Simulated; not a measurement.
The numbers below are computed, except where a source is named.
Exchange energies: the exact (Fock) value of the Kohn-Sham orbitals and density-functional approximations, in hartree. Species: S+ [Ne] 3s2 3p3; Mg2+ [Ne]; Rb [Kr] 5s1; As4+ [Ar] 3d10 4s1; Rh4+ [Kr] 4d5. Level of theory: non-relativistic Kohn-Sham, PBE, spin-polarised, spherical densities, point nucleus (a radial shooting solver on a logarithmic mesh with Libxc functionals). Every spin shell is full or empty, so the densities are truly spherical. Functionals are evaluated on that one density, not self-consistently.

| functional | S+ | Mg2+ | Rb | As4+ | Rh4+ |
|---|---|---|---|---|---|
| exact | -24.7588 | -15.6336 | -97.8067 | -80.1904 | -132.618 |
| LDA | -22.785 | -14.277 | -92.452 | -75.612 | -125.78 |
| B88 | -24.754 | -15.643 | -97.865 | -80.312 | -132.60 |
| PBE | -24.623 | -15.548 | -97.401 | -79.917 | -131.98 |
| revPBE | -24.727 | -15.633 | -97.576 | -80.093 | -132.19 |
| PW91 | -24.726 | -15.612 | -97.825 | -80.264 | -132.54 |
| PW86 | -24.882 | -15.732 | -97.823 | -80.321 | -132.38 |
| OPTX | -24.770 | -15.640 | -98.685 | -80.926 | -134.05 |
| SOGGA | -23.882 | -15.043 | -95.343 | -78.140 | -129.40 |
| TPSS | -24.811 | -15.693 | -97.686 | -80.207 | -132.25 |
| MS2 | -24.785 | -15.677 | -97.374 | -79.916 | -131.86 |
| Tao-Mo | -24.725 | -15.647 | -97.143 | -79.737 | -131.54 |
| TASK | -24.021 | -15.243 | -95.439 | -78.249 | -129.58 |

Run times: 5 timed runs behind this needed 0.15 to 0.29 s of wall time each (median 0.24 s), on one thread (processor not recorded).
